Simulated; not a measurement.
Values are calculated unless marked as measured or tabulated.
Cr+, 23 electrons, occupied as [Ar] 3d5.

Code: a radial shooting solver on a logarithmic mesh with Libxc functionals. Model: scalar-relativistic Kohn-Sham, PBE, spin-polarised, spherical densities, finite nucleus; open shells are filled with parallel spins first; Fermi nuclear charge, rms radius 3.6452 fm.

Energy parts (eV):
| part | energy |
|---|---|
| total | -28584.295 |
| kinetic | 28874.169 |
| electron-nucleus | -68071.469 |
| Hartree | 11938.807 |
| exchange-correlation | -1325.801 |

Orbitals (lengths in bohr, moments of r in powers of bohr; r(max) is where P^2 peaks):
| orbital | occ. | eigenvalue (eV) | <r^2> | <r^4> | r(max) |
|---|---|---|---|---|---|
| 1s up | 1 | -5886.807 | 0.005432 | 0.00007591 | 0.04161 |
| 1s down | 1 | -5886.836 | 0.005432 | 0.00007590 | 0.04161 |
| 2s up | 1 | -673.4871 | 0.1017 | 0.01814 | 0.2435 |
| 2s down | 1 | -671.8768 | 0.1013 | 0.01799 | 0.2433 |
| 2p up | 3 | -566.8819 | 0.08331 | 0.01421 | 0.1978 |
| 2p down | 3 | -565.6576 | 0.08291 | 0.01406 | 0.1976 |
| 3s up | 1 | -82.0720 | 0.9440 | 1.457 | 0.7777 |
| 3s down | 1 | -77.5778 | 0.9471 | 1.473 | 0.7778 |
| 3p up | 3 | -53.5741 | 1.108 | 2.186 | 0.7995 |
| 3p down | 3 | -49.1232 | 1.118 | 2.248 | 0.7999 |
| 3d up | 5 | -10.9261 | 2.577 | 18.73 | 0.8420 |

The highest occupied level is 3d up at -10.926 eV. Summed over all electrons, <r^2> = 22.17 bohr^2, which gives a Langevin (diamagnetic) susceptibility term of -17.6 x 10^-6 cm^3/mol. Spin moment in Bohr magnetons: 5. For comparison, the ionisation energy in NIST's Atomic Spectra Database is 16.486 eV (measured). In exact Kohn-Sham theory the highest level is minus the ionisation energy, but local and semilocal functionals leave it too shallow, through self-interaction and a potential that decays too fast; potentials with the right tail come closer. The spin density at the nucleus is -1.267 e/bohr^3 (1s -0.005, 2s -1.665, 3s 0.403). The electron density at the nucleus is 1.151e+04 e/bohr^3 (large components only).

Timing: the calculation behind this took 0.17 s of wall time on one thread (processor not recorded).
